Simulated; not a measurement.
Rh XVIII, configuration [Ne] 3s1.75 3p6 3d10 4p0.25 (fractional occupations, a model configuration).

Calculated with a radial shooting solver on a logarithmic mesh with Libxc functionals: scalar-relativistic Kohn-Sham, r2SCAN, spin-polarised, spherical densities, finite nucleus; open shells are filled with parallel spins first (spin-orbit coupling, left out, can overturn this in heavy ions); meta-GGA in the generalised Kohn-Sham scheme; Fermi nuclear charge, rms radius 4.4945 fm.

Energy parts (hartree):
| part | energy |
|---|---|
| total | -4668.29412 |
| kinetic | 4838.20810 |
| electron-nucleus | -10795.99651 |
| Hartree | 1414.39897 |
| exchange-correlation | -124.90469 |

Orbitals (lengths in bohr, moments of r in powers of bohr; <r^-3> diverges for s and p1/2):
orbital  occ.  eigenvalue (hartree)  <1/r>  <r^-3>      <r>
1s up       1             -864.9068  47.05       -  0.03263
1s down     1             -864.8883  47.05       -  0.03263
2s up       1             -139.5533  10.68       -   0.1417
2s down     1             -139.5443  10.68       -   0.1417
2p up       3             -126.6951  10.33    3256   0.1235
2p down     3             -126.6819  10.33    3255   0.1235
3s up       1             -37.55712  3.774       -   0.3846
3s down  0.75             -37.51815  3.773       -   0.3847
3p up       3             -33.26740  3.600   587.4   0.3829
3p down     3             -33.22884  3.600   587.5   0.3829
3d up       5             -26.48764  3.385   80.60   0.3588
3d down     5             -26.45378  3.387   80.71   0.3586
4p up    0.25             -14.36144  1.594   152.1   0.8670
4p down     0             -14.23509  1.601   154.1   0.8653

The highest occupied level is 4p up at -390.79 eV. The electron density at the nucleus is 1.231e+05 e/bohr^3 (large components only). Summed over all electrons, <r^2> = 3.211 bohr^2, which gives a Langevin (diamagnetic) susceptibility term of -2.54 x 10^-6 cm^3/mol.

Cost: the calculation behind this took 0.19 s of wall time on one thread (processor not recorded).
